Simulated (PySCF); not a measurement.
Compound: Ge2H6.
Cartesian coordinates in Å at the PBE0-D3(BJ)/def2-TZVP level; atoms count from 1:
```
atom  x, y, z in Å
Ge1   -1.174    0.138    0.006
Ge2    1.231   -0.123    0.052
H3    -1.799   -0.818   -1.023
H4    -1.538    1.580   -0.381
H5    -1.778   -0.166    1.386
H6     1.616   -1.562    0.433
H7     1.850    0.837    1.081
H8     1.824    0.193   -1.331
```

Computed with PySCF at wB97X-D/pcSseg-2, non-relativistic, on one gas-phase PBE0-D3(BJ)/def2-TZVP geometry that isn't relaxed in the solvent. The solvent is an IEF-PCM continuum (cavity from Bondi-type radii × 1.2). Only the electrostatic response of the medium enters. Spin–orbit coupling is left out although an atom past zinc is present.

Gas phase at wB97X-D/pcSseg-2: HOMO -9.96 eV, LUMO 1.78 eV, dipole 0.01 D.

**Question.** What does the continuum do to the energy, the frontier levels and the dipole at wB97X-D/pcSseg-2 in chloroform?

**Answer.** 
```csv
solvent,ε,E(solvent) − E(gas) (kJ/mol),polarisation term (kJ/mol),distortion of the solute (kJ/mol),HOMO (eV),LUMO (eV),dipole (D)
chloroform,4.711,-0.74,-0.77,0.03,-9.84,1.87,0.02
```

The first energy column is the sum of the next two and covers electrostatics alone.

Note: wB97X-D ran without an empirical dispersion term, which enters the total energy and its gradient alone.

Two timed runs behind this (wB97X-D/pcSseg-2 NMR shielding; inputs of 8 atoms) took 39 s of wall time each, on one thread of Arm Neoverse N1. The hosts were shared with other jobs.
